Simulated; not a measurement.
Reactions of C2H6AlN (`C=[C](N)[AlH2]`).

Calculated with an electronic-structure code (gas phase, PBE0-D4/def2-TZVP geometries, no zero-point term in ΔE). CBS: MP2 limit from def2 TZ/QZ plus the TZ coupled-cluster correction, frozen cores. This one scheme is used for every species. Double bonds are as drawn, so ΔE can hold a change between cis and trans. Functionals use def2-TZVPP. Each species was taken in one conformer, which may not be the lowest.

```tsv
reaction	CCSD(T)/CBS(def2) (eV)
`C=[C](N)[AlH2]` → `C[N]1[CH2][AlH]1`	?
`C=[C](N)[AlH2]` → `C=[CH][AlH][NH2]`	-1.51
`C=[C](N)[AlH2]` → `CC#[N+][AlH3-]`	-0.54
`C=[C](N)[AlH2]` + `[SiH3]S` → `C=C(N)S[SiH3]` + `[AlH3]`	0.44
`C=[C](N)[AlH2]` → `C[CH]1[NH][AlH]1`	?
`C=[C](N)[AlH2]` → `[NH2][Al]1[CH2][CH2]1`	-0.57
`C=[C](N)[AlH2]` + H₂S → `C=[C]([AlH2])S` + NH₃	-0.21
`C=[C](N)[AlH2]` + H₂O → `C=C(N)O` + `[AlH3]`	0.60
`C=[C](N)[AlH2]` + H₂O → `C=[C](O)[AlH2]` + NH₃	0.21
`C=[C](N)[AlH2]` + `F/C(S)=C\[SiH3]` → `F/[C]([AlH2])=C\[SiH3]` + `C=C(N)S`	?
```

Q: Fill in the missing values. (Estimate.)

A: Computed: `C=[C](N)[AlH2]` → `C[N]1[CH2][AlH]1`: +0.42 eV; `C=[C](N)[AlH2]` → `C[CH]1[NH][AlH]1`: +0.16 eV; `C=[C](N)[AlH2]` + `F/C(S)=C\[SiH3]` → `F/[C]([AlH2])=C\[SiH3]` + `C=C(N)S`: -0.03 eV.

Largest T1 diagnostic: 0.015, for `C[N]1[CH2][AlH]1`.

Wall-clock times of runs on species here (3 to 12 atoms): PBE0-D4/def2-TZVPP single point (18 runs), 0.2 to 4.2 s each; PBE0-D4/def2-TZVP vibrational analysis (17 runs), 0.8 s to 2.9 min each. They ran on 2 to 4 threads of various AMD EPYC, Arm Neoverse and Intel Xeon processors (where recorded). Some hosts were shared with other jobs. The program was a development build.
